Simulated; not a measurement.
Reactions of `CCC[CH](Cl)[InH2]`.

Computed with an electronic-structure code on PBE0-D4/def2-TZVP structures; ΔE is electronic, products minus reactants. CBS: MP2 limit from def2 TZ/QZ plus the TZ coupled-cluster correction, frozen cores. This one scheme is used for every species, atoms too. Functionals use def2-TZVPP. Open shells (•) are unrestricted, without spin–orbit coupling. Spin–orbit coupling would lower the free atoms: a little for C, Cl; strongly for In. def2 core potentials past Kr. Bonds to I, In, Se are less sure, by a few kJ/mol each and by 10 to 20 or more in all where they break to atoms, as the def2 sets lack core-valence functions. Scalar relativity is left out up to krypton. One conformer a species, not always the lowest.

```
                                                  reaction  CCSD(T)/CBS(def2) (kJ/mol)
     `CCC[CH](Cl)[InH2]` + H₂Se → `[SeH][InH2]` + `CCCCCl`                        -141
            `CCC[CH](Cl)[InH2]` + H₂ → `CCCCCl` + `[InH3]`                         -30
            `CCC[CH](Cl)[InH2]` → 4 C• + Cl• + 10 H• + In•                        5606
  `CCC[CH](Cl)[InH2]` + HCl → `Cl[CH](Cl)[InH2]` + propane                          42
      `CCC[CH](Cl)[InH2]` + NH₃ → `[NH2][InH2]` + `CCCCCl`                         -39
     `CCC[CH](Cl)[InH2]` + CH₃OH → `C[O][InH2]` + `CCCCCl`                         -56
         `CCC[CH](Cl)[InH2]` + HI → `[InH2][I]` + `CCCCCl`                           ?
`CCC[CH](Cl)[InH2]` + `N=C=O` → `O=C=[N][InH2]` + `CCCCCl`                           ?
      `CCC[CH](Cl)[InH2]` + CH₄ → `[CH3][InH2]` + `CCCCCl`                           ?
```

Task: Fill in the missing values. (Estimate.)

Result: Computed: `CCC[CH](Cl)[InH2]` + HI → `[InH2][I]` + `CCCCCl`: -178.1 kJ/mol; `CCC[CH](Cl)[InH2]` + `N=C=O` → `O=C=[N][InH2]` + `CCCCCl`: -100.5 kJ/mol; `CCC[CH](Cl)[InH2]` + CH₄ → `[CH3][InH2]` + `CCCCCl`: +10.9 kJ/mol.

Largest T1 diagnostic: 0.018, for `N=C=O`.

Wall times of runs on species here (2 to 16 atoms): PBE0-D4/def2-TZVPP single point (19 runs), 0.05 to 4.6 s each on 2 to 4 threads, plus one NVIDIA H100 GPU for one of the runs; PBE0-D4/def2-TZVP vibrational analysis (19 runs), 0.15 s to 2.9 min each on 2 to 4 threads, plus one NVIDIA H100 GPU for one of the runs. They ran on various AMD EPYC, Arm Neoverse and Intel Xeon processors (where recorded). Some hosts and some GPUs were shared with other jobs. The program was a development build.
